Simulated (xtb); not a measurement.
xtb was given this input:
```
$ xtb mol.xyz --gfn 0 --chrg 1 --gbsa water --json

# file mol.xyz
2

C     -0.00000000    -0.00000000    -0.59337256
N      0.00000000     0.00000000     0.50860505
```

Question: What is the computed partial charges in atom order (GFN0-xTB with GBSA(water) (xtb))?

Answer: C1 1.02, N2 -0.02

Question: What is the computed total energy (GFN0-xTB with GBSA(water))?

Answer: -3.1231 Eh

Question: Estimate the HOMO-LUMO gap that GFN0-xTB with GBSA(water) returns for this input.

Answer: 2.57 eV
